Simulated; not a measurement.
W4+, configuration [Xe] 4f14 5d2 (the NIST ground configuration).

Method: Dirac Kohn-Sham, LDA (Slater exchange, Perdew-Wang correlation), spin-unpolarised, spherical densities, finite nucleus; open shells fill j = l - 1/2 first; Fermi nuclear charge, rms radius 5.3658 fm; computed with a radial shooting solver on a logarithmic mesh with Libxc functionals.

Energy parts (hartree):
total: -16150.6823
kinetic: 18183.1580
electron-nucleus: -40231.5957
Hartree: 6211.9721
exchange-correlation: -314.2167

Orbitals (lengths in bohr, moments of r in powers of bohr; r(max) is where P^2 peaks):
| orbital | occ. | eigenvalue (hartree) | <r^4> | <1/r> | r(max) | <r> | small-component weight |
|---|---|---|---|---|---|---|---|
| 1s1/2 | 2 | -2548.828 | 5.836e-07 | 86.97 | 0.01147 | 0.01836 | 7.78e-02 |
| 2s1/2 | 2 | -441.0260 | 0.00008729 | 21.17 | 0.06592 | 0.07700 | 1.76e-02 |
| 2p1/2 | 2 | -422.0569 | 0.00005251 | 21.15 | 0.04897 | 0.06367 | 1.77e-02 |
| 2p3/2 | 4 | -372.4016 | 0.00007648 | 17.77 | 0.05581 | 0.07163 | 1.60e-02 |
| 3s1/2 | 2 | -102.7739 | 0.003230 | 7.767 | 0.1857 | 0.2008 | 5.80e-03 |
| 3p1/2 | 2 | -94.28145 | 0.002847 | 7.689 | 0.1738 | 0.1907 | 5.75e-03 |
| 3p3/2 | 4 | -83.54689 | 0.003761 | 6.813 | 0.1879 | 0.2054 | 5.25e-03 |
| 3d3/2 | 4 | -69.15468 | 0.002552 | 6.709 | 0.1470 | 0.1797 | 5.14e-03 |
| 3d5/2 | 6 | -66.81787 | 0.002778 | 6.503 | 0.1509 | 0.1842 | 5.00e-03 |
| 4s1/2 | 2 | -22.44045 | 0.07603 | 3.268 | 0.4212 | 0.4497 | 1.92e-03 |
| 4p1/2 | 2 | -18.91497 | 0.08299 | 3.160 | 0.4208 | 0.4547 | 1.83e-03 |
| 4p3/2 | 4 | -16.41869 | 0.1100 | 2.853 | 0.4506 | 0.4882 | 1.63e-03 |
| 4d3/2 | 4 | -10.60682 | 0.1414 | 2.639 | 0.4471 | 0.5049 | 1.44e-03 |
| 4d5/2 | 6 | -10.14675 | 0.1546 | 2.565 | 0.4565 | 0.5164 | 1.39e-03 |
| 4f5/2 | 6 | -2.86438 | 0.4669 | 2.105 | 0.4253 | 0.6001 | 9.86e-04 |
| 4f7/2 | 8 | -2.78171 | 0.4999 | 2.075 | 0.4303 | 0.6093 | 9.64e-04 |
| 5s1/2 | 2 | -4.48187 | 2.316 | 1.275 | 0.9610 | 1.060 | 4.36e-04 |
| 5p1/2 | 2 | -3.42020 | 3.441 | 1.152 | 1.028 | 1.158 | 3.64e-04 |
| 5p3/2 | 4 | -3.04148 | 4.687 | 1.048 | 1.110 | 1.252 | 3.15e-04 |
| 5d3/2 | 2 | -1.62798 | 15.31 | 0.7812 | 1.384 | 1.642 | 1.80e-04 |
| 5d5/2 | 0 | -1.58793 | 16.69 | 0.7613 | 1.418 | 1.680 | 1.72e-04 |

The highest occupied level is 5d3/2 at -44.300 eV. The density falls to 0.001 e/bohr^3 at r = 3.13 bohr.

Cost: the run behind this took 0.17 s (wall time) on one thread (processor not recorded).
